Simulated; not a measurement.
Calculated with a radial shooting solver on a logarithmic mesh with Libxc functionals: non-relativistic Kohn-Sham, LDA (Slater exchange, VWN5 correlation), spin-unpolarised, spherical densities, point nucleus. Response by self-consistent Sternheimer equations with the Hartree and adiabatic LDA kernel. For heavy and open-shell atoms this level of theory can miss by tens of per cent. Rank Co3+, Md+, Ba2+, Hf2+, Lu (NIST ground configurations) by static dipole polarisability, largest first.

Answer. Lu 138.6, Md+ 96.30, Hf2+ 13.27, Ba2+ 10.99, Co3+ 1.882 bohr^3.

Run times: 5 timed runs behind this needed 0.38 to 1.3 s of wall time each (median 0.96 s), on one thread (processor not recorded).
